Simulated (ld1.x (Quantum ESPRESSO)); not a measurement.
## Pseudopotential generation for Fe (Z = 26): RRKJ, LDA (PZ), scalar-relativistic.

The input file (ld1.x (Quantum ESPRESSO) 7.5):

```
&input
   title='Fe', zed=26., rel=1, dft='PZ', iswitch=3,
   config='[Ar] 3d5 4s0 4p0 4f-2',
   nld=4, rlderiv=2.05, eminld=-5.0, emaxld=5.0, deld=0.02
 /
 &inputp
   pseudotype=2, tm=.false., lloc=0,
   nlcc=.false.,
   file_pseudopw='Fe.UPF', file_wfcaegen='ae.wfc', file_wfcncgen='nc.wfc', file_beta='beta', file_chi='chi'
 /
4
4P  2  1   0.00   0.00  1.85  1.85  0.0
3D  3  2   5.00   0.00  1.65  1.65  0.0
4F  4  3  -2.00   0.30  1.90  1.90  0.0
4S  1  0   0.00   0.00  1.50  1.50  0.0
 &test
   configts(1)='3d5 4s0 4p0'
 /
```

Command:

```bash
ld1.x < Fe.in > Fe.out
```

Output (shortened: banner, matrices, multipoles, cross overlaps and the repeated all-electron block are left out):

```
[... start of the log left out ...]
     Eh   =    1009.211906 Ry,     504.605953 Ha,   13731.027487 eV
     Exc  =    -104.443429 Ry,     -52.221715 Ha,   -1421.025248 eV

     normalization and overlap integrals

     s(1S/1S) =  1.000000  <r> =   0.0586  <r2> =    0.0046  r(max) =   0.0385
     s(2S/2S) =  1.000000  <r> =   0.2675  <r2> =    0.0845  r(max) =   0.2241
     s(2P/2P) =  1.000000  <r> =   0.2358  <r2> =    0.0683  r(max) =   0.1790
     s(3S/3S) =  1.000000  <r> =   0.8059  <r2> =    0.7488  r(max) =   0.6990
     s(3P/3P) =  1.000000  <r> =   0.8459  <r2> =    0.8411  r(max) =   0.7078
     s(3D/3D) =  1.000000  <r> =   0.9881  <r2> =    1.2289  r(max) =   0.6903
     s(4S/4S) =  1.000000  <r> =   2.2382  <r2> =    5.6500  r(max) =   1.9975
     s(4P/4P) =  1.000000  <r> =   2.5585  <r2> =    7.4178  r(max) =   2.2635

     ------------------------ End of All-electron run ------------------------

     --------------------- Generating NC pseudopotential ---------------------

      Generating local pot.: lloc=0, matching radius rcloc =   1.5000

      Wfc   4P  rcut= 1.853  Estimated cut-off energy=       49.31 Ry
      This function has    0 nodes for 0 < r <    1.853

      Wfc   3D  rcut= 1.635  Estimated cut-off energy=       88.48 Ry
      This function has    0 nodes for 0 < r <    1.635

      Wfc   4F  rcut= 1.900  Estimated cut-off energy=       79.25 Ry
      This function has    0 nodes for 0 < r <    1.900
           3        1192        1191   101.18023808842840

 %%%%%%%%%%%%%%%%%%%%%%%%%%%%%%%%%%%%%%%%%%%%%%%%%%%%%%%%%%%%%%%%%%%%%%%%%%%%%%
     Error in routine compute_chi (1):
     n is too large
 %%%%%%%%%%%%%%%%%%%%%%%%%%%%%%%%%%%%%%%%%%%%%%%%%%%%%%%%%%%%%%%%%%%%%%%%%%%%%%

     stopping ...
```

The run stopped because near the origin the numerical χ = (ε − T − V_loc)φ did not join its small-r series within 0.05 bohr.

The run took about 0.14 s on one core of a shared server CPU.
